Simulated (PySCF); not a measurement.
**Assigning NMR signals**

Cartesian coordinates in Å; atom numbers follow the order of the lines, from 1:
```xyz
24

C     2.816    1.341   -0.078
Si    1.709   -0.124    0.423
C     2.564   -1.774    0.011
P    -0.152   -0.009   -0.845
C    -1.214   -1.264    0.035
C    -2.681   -0.969   -0.277
O    -3.121    0.261    0.247
C    -2.492    1.373   -0.342
C    -0.995    1.446   -0.041
H     3.772    1.302    0.434
H     3.010    1.329   -1.146
H     2.350    2.292    0.160
H     1.454   -0.062    1.880
H     2.753   -1.854   -1.055
H     1.952   -2.623    0.299
H     3.516   -1.861    0.525
H    -1.056   -1.218    1.115
H    -0.957   -2.263   -0.320
H    -3.327   -1.723    0.184
H    -2.835   -0.988   -1.368
H    -2.647    1.357   -1.434
H    -3.007    2.244    0.074
H    -0.584    2.370   -0.451
H    -0.841    1.436    1.041
```

Rapidly exchanging positions averaged, non-relativistic Hamiltonian, a single conformation, isolated molecule. GFN2-xTB geometry; NMR shieldings at PBE0/pcSseg-1/GIAO; PySCF 2.14.

Shifts are taken against calculated references (same method and geometry level): 13C (σ = 186.93 ppm) and 1H (σ = 31.72 ppm) against TMS.

(1) Assign these signals to the numbered atoms. 13C{1H} NMR (computed): δ 72.2, 23.5, -4.6.

(2) Assign these signals to the numbered atoms. 1H NMR (400 MHz, computed): δ 4.54 (m, 1H), 4.00 (m, 4H), 1.53 (m, 4H), 0.15 (m, 6H).

Results:

(1) 
```tsv
δ (ppm)	atoms	environment	reason
72.2	C6/C8	sp3 CH2 bonded to O	the inductive effect lowers its shielding
23.5	C5/C9	sp3 CH2 bonded to P	–
-4.6	C1/C3	methyl carbon bonded to Si	an electropositive neighbour leaves it electron-rich and shielded
```

(2) 
| δ (ppm) | atoms | environment | reason |
| --- | --- | --- | --- |
| 4.54 | H13 | hydrogen on a silicon bonded to 2 C, P | – |
| 4.00 | H19/H20/H21/H22 | hydrogen on an sp3 CH2 bonded to O | its carbon carries O, hence the downfield position |
| 1.53 | H17/H18/H23/H24 | hydrogen on an sp3 CH2 bonded to P | – |
| 0.15 | H10/H11/H12/H14/H15/H16 | hydrogen on a methyl carbon bonded to Si | an electropositive neighbour shields it, as in TMS itself |

Splittings by 31P in the carbon and heteronuclear signals aren't shown, as no couplings were computed. Shifts are as computed. Against solution values, carbons near 30 ppm lie about +3 ppm off and those near 130 ppm about +5 ppm. Of 1211 compounds with measured shifts, 218 miss one by over three times the rms of a fit or turn the order of signals round; such compounds aren't used in these exercises. No couplings were computed; multiplicities are counted from neighbouring protons, with m where these are inequivalent, close in shift, in a saturated or five-membered ring or joined by F or P, and br s for small geminal =CH2 splittings.

Time and hardware: the PBE0/pcSseg-1 NMR shielding run behind this (24 atoms in its input) took 59 s (wall time) on one thread of Arm Neoverse V2, with a peak memory of 1.1 GiB. The host was shared with other jobs.
